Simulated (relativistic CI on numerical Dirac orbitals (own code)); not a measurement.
Db³⁺: q coefficients and field-shift factors

Method of calculation: Dirac-Coulomb-Breit CI, orbitals from a KLI potential per configuration, valence Slater integrals scaled by 0.85, P86 correlation energy added to each configuration, derivatives by finite differences, QED left out (own radial code, finite nucleus).

Configurations in the expansion (outside the closed core [Rn] 5f14): 6d2, 7s2, 6d.7p, 7s.7p, 6d.6f, 6d.7d, 6f2, 7s.7d. Levels of other configurations are missing.

With x = (α/α₀)² − 1 an excitation energy changes as ω = ω₀ + qx; K = 2q/ω₀ is the relative enhancement. Terms are leading LS components, so labels can repeat. The field-shift factor is F = δν/δ⟨r²⟩ for the transition from the lowest level.

Lowest level 6d2 3F_2.

| Level | ω₀ (cm⁻¹) | q (cm⁻¹) | K | F (GHz/fm²) |
| --- | --- | --- | --- | --- |
| 6d2 3F_3 | 7585.4 | 4765 | 1.26 | 15.2 |
| 6d2 3P_0 | 9381.5 | -46000 | -9.81 | 262 |
| 6d2 3F_4 | 13245.9 | 6646 | 1 | 21.7 |
| 6d2 1D_2 | 14215.4 | 4159 | 0.585 | 15.8 |
| 6d2 3P_1 | 15921.3 | 4395 | 0.552 | 16.8 |
| 7s2 1S_0 | 16342.0 | -104700 | -12.8 | 629 |
| 6d2 1G_4 | 22579.6 | 7661 | 0.679 | 27.5 |
| 6d2 3P_2 | 24314.5 | 9611 | 0.791 | 33 |
| 6d2 1S_0 | 45166.9 | -17980 | -0.796 | 164 |
| 6d.7p 3F°_2 | 56582.3 | -63800 | -2.26 | 116 |
| 7s.7p 3P°_1 | 58503.0 | -98200 | -3.36 | 311 |
| 7s.7p 3P°_0 | 60201.0 | -150600 | -5 | 604 |
| 7s.7p 3P°_1 | 69674.1 | -99150 | -2.85 | 384 |

For a near-neutral ion this model can misplace configurations by up to about 10,000 cm⁻¹ (more where the count of f electrons changes) and terms by 10 to 25 % of their spread. Rates follow the energies as ν³ (E1, M1) or ν⁵ (E2), so they and the lifetimes can be off by large factors. The fine structure of a lone outer electron comes out too small, for d and f at times inverted, and misplaced configurations move strength between like terms.
